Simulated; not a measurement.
Geometry optimisation, DFT PBEsol, scalar-relativistic, plane waves, PAW.

Input file:

```yaml
crystal:
  lattice:
    - [7.184205, 0.0, 0.0]
    - [5.388154, 9.332556, 0.0]
    - [0.0, 0.0, 18.865879]
  atoms:
    - { symbol: Th, position: [0.1666667, 0.1111111, 0.0530057] }
    - { symbol: Th, position: [0.6666667, 0.1111111, 0.0530057] }
    - { symbol: Th, position: [0.1666667, 0.4444444, 0.0530057] }
    - { symbol: Th, position: [0.6666667, 0.4444444, 0.0530057] }
    - { symbol: Th, position: [0.1666667, 0.7777778, 0.0530057] }
    - { symbol: Th, position: [0.6666667, 0.7777778, 0.0530057] }
    - { symbol: Th, position: [-0.1666667, 0.2222222, 0.2084684] }
    - { symbol: Th, position: [0.3333333, 0.2222222, 0.2084684] }
    - { symbol: Th, position: [-0.1666667, 0.5555556, 0.2084684] }
    - { symbol: Th, position: [0.3333333, 0.5555556, 0.2084684] }
    - { symbol: Th, position: [-0.1666667, 0.8888889, 0.2084684] }
    - { symbol: Th, position: [0.3333333, 0.8888889, 0.2084684] }
    - { symbol: Th, position: [0.0, 0.0, 0.363931] }
    - { symbol: Th, position: [0.5, 0.0, 0.363931] }
    - { symbol: Th, position: [0.0, 0.3333333, 0.363931] }
    - { symbol: Th, position: [0.5, 0.3333333, 0.363931] }
    - { symbol: Th, position: [0.0, 0.6666667, 0.363931] }
    - { symbol: Th, position: [0.5, 0.6666667, 0.363931] }
    - { symbol: S, position: [0.7337336, 0.5139921, 0.5081067] }
    - { symbol: H, position: [0.5977923, 0.5878541, 0.5611124] }
basis:
  ecutwfc: 420.0
kpoints:
  mp_grid: { grid: [3, 2, 1] }
hamiltonian:
  xc: pbesol
scf:
  occupations: { method: gaussian, width: 0.05 }
  lower_state_search: "off"
relax:
  f_tol: 0.03
  max_steps: 60
  adjacent_minimum: "off"
  constraints: [{ sites: [0, 1, 2, 3, 4, 5] }]
```

Run as:

```bash
$ dft run input.yaml --threads 4 --pin off --max-ram 10240MiB --backend cpu --events-out ev --progress --plain --runs-dir out
```

Q: Where does it end, and by what steps?

A: The run converged. The force dipped under the threshold on the way, but the program's further checks kept it going. Limits of this set-up: coarse k mesh, thin slab, slab without dipole correction, odd electron count without spin, a typed lattice constant that wasn't relaxed here. After 15 steps the energy has fallen by 1.557 eV; H20 moved furthest, 1.78 Å. Joined: Th17–S19 (4.11 → 2.87 Å).

```tsv
step	energy less start (eV)	largest force component (eV/Å)	accepted
0	0.0000	1.598	yes
1	-0.4287	1.007	yes
2	-0.6927	0.445	yes
3	-0.9550	0.496	yes
4	-1.1002	0.353	yes
5	-1.1994	0.285	yes
6	-1.2646	0.308	yes
7	-1.3365	0.251	yes
8	-1.4179	0.236	yes
9	-1.4779	0.295	yes
10	-1.5293	0.150	yes
11	-1.5479	0.113	yes
12	-1.5545	0.044	yes
13	-1.5494	0.147	no
14	-1.5569	0.015	yes
15	-1.5573	0.014	yes
```

```xyz
20
Lattice="7.1842 0.0000 0.0000 5.3882 9.3326 0.0000 0.0000 0.0000 18.8659" Properties=species:S:1:pos:R:3
Th 1.796 1.037 1.000
Th 5.388 1.037 1.000
Th 3.592 4.148 1.000
Th 7.184 4.148 1.000
Th 5.388 7.259 1.000
Th 8.980 7.259 1.000
Th -0.004 2.042 3.739
Th 3.577 2.060 3.745
Th 1.787 5.162 3.800
Th 5.386 5.159 3.758
Th 3.588 8.309 3.782
Th 7.173 8.278 3.762
Th 0.010 -0.037 6.587
Th 3.563 -0.055 6.569
Th 1.779 2.965 6.563
Th 5.385 2.999 6.431
Th 3.604 6.262 6.592
Th 7.153 6.287 6.629
S 8.976 5.077 8.474
H 9.032 5.092 9.844
```

Whether the end is a true minimum wasn't checked by a vibrational analysis.

Time of the run: 3.2 min on 4 threads of Intel(R) Xeon(R) Platinum 8488C (Sapphire Rapids) (shared host), peak memory 3.2 GiB.
